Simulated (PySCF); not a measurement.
## Spectroscopy problems

PySCF 2.14 calculation with coordinates at the GFN2-xTB level and NMR shieldings at PBE0/pcSseg-1/GIAO; isolated molecule, no relativistic terms, averaged over atoms made equivalent by symmetry, fast rotation or ring inversion, one conformer.

Scale: ¹H and ¹³C vs TMS (reference shieldings calculated alike). Splittings of carbon signals by F and P are missing where no couplings were computed. Where no couplings were computed, multiplicities follow the n + 1 count of equivalent neighbours, and m marks all less simple cases (inequivalent or close neighbours, rings, F or P nearby). Shifts are as computed. Against solution values, carbons near 30 ppm lie about +3 ppm off and those near 130 ppm about +5 ppm. Of 1211 compounds with measured shifts, 218 miss one by over three times the rms of a fit or turn the order of signals round; such compounds aren't used in these exercises. OH and NH positions are gas-phase values without hydrogen bonding to other molecules.

**Question.** C9H15N. ¹H NMR (400 MHz, computed): δ 8.09 (s, 1H), 5.99 (m, 1H), 5.60 (t, 1H), 5.45 (m, 1H), 5.33 (m, 1H), 3.71 (s, 3H), 2.93 (d, 2H), 2.32 (m, 2H), 1.17 (t, 3H). ¹³C{¹H} NMR (computed): δ 166.2, 145.2, 143.2, 133.8, 122.4, 43.7, 39.5, 26.5, 17.0. Identify the compound.

**Answer.** `InChI=1S/C9H15N/c1-4-6-9(7-5-2)8-10-3/h4,7-8H,1,5-6H2,2-3H3/b9-7+,10-8-`. Rings plus π bonds: 3 (no ring in the answer). 9 carbon signals for 9 carbons: no two carbons are equivalent. Carbon types of the structure: 1 × C, 3 × CH, 3 × CH2, 2 × CH3, which accounts for all hydrogens. δC 166.2: C=N carbon. δC 145.2, 143.2: alkene CH; an sp2 carbon of a C=C bond. δC 133.8: fully substituted alkene carbon; as expected for a trigonal carbon in a double bond. δC 122.4: terminal =CH2 carbon; an sp2 carbon of a C=C bond.

The shifts were computed for this structure.

**Question.** C8H11P. ¹H NMR (600 MHz, computed): δ 9.23 (m, 2H), 8.10 (m, 2H), 2.75 (sept, 1H), 1.33 (d, 6H). ¹³C{¹H} NMR (computed): δ 166.0, 155.9, 137.7, 42.4, 27.0. Identify the compound.

**Answer.** `CC(C)c1ccpcc1`. 5 carbon signals for 8 carbons: some carbons are equivalent by symmetry or fast rotation. Carbon types of the structure: 1 × C, 5 × CH, 2 × CH3, which accounts for all hydrogens. δC 166.0, 137.7: aromatic CH. δC 155.9: substituted aromatic carbon. δH 9.23, 8.10: hydrogen on an aromatic CH; ring-current deshielding. δH 2.75: hydrogen on an sp3 CH on an aromatic ring; benzylic-type position, deshielded by the ring.

This is the structure that produced the data.

**Question.** C2H12N2OSi3. ¹H NMR (300 MHz, computed): δ 4.96 (s, 1H), 4.79 (s, 6H), 2.63 (s, 3H), 1.10 (br s, 2H). ¹³C{¹H} NMR (computed): δ 251.5 (C), 38.4 (CH3). Give a structure.

**Answer.** `CC(=O)[Si@H](N)N([SiH3])[SiH3]`. The formula gives 1 degree of unsaturation (no ring in the answer). 2 carbon signals for 2 carbons: no two carbons are equivalent. Carbon types of the structure: 1 × C, 1 × CH3, leaving 9 H on heteroatoms. δC 251.5: carbonyl carbon. δC 38.4: methyl carbon α to a carbonyl; the adjacent C=O deshields it moderately. δH 2.63: hydrogen on a methyl carbon α to a carbonyl; α to C=O. δH 1.10: hydrogen on a nitrogen bonded to Si; labile proton, position sensitive to the medium.

This is the structure that produced the data.

**Question.** C7H4FOP. ¹H NMR (500 MHz, computed): δ 7.49 (m, 1H), 7.36 (m, 1H), 7.26 (m, 1H), 7.13 (m, 1H). ¹³C{¹H} NMR (computed): δ 229.6 (C), 173.4 (C), 136.4 (CH), 133.3 (C), 133.0 (CH), 125.9 (CH), 120.0 (CH). What is it?

**Answer.** SMILES O=C=Pc1cccc(F)c1. 7 carbon signals for 7 carbons: no two carbons are equivalent. Carbon types of the structure: 3 × C, 4 × CH, which accounts for all hydrogens. δC 229.6: central carbon of a heterocumulene. δC 173.4: aromatic carbon bearing fluorine; an ipso carbon deshielded by its heteroatom. δC 136.4, 133.0, 125.9, 120.0: aromatic CH. δC 133.3: substituted aromatic carbon.

This is the structure that produced the data.

Timing: 4 timed runs behind this (PBE0/pcSseg-1 NMR shielding; inputs of 14 to 25 atoms) took 35 s to 2.4 min of wall time each, on one thread of various AMD EPYC and Arm Neoverse processors. The hosts were shared with other jobs.
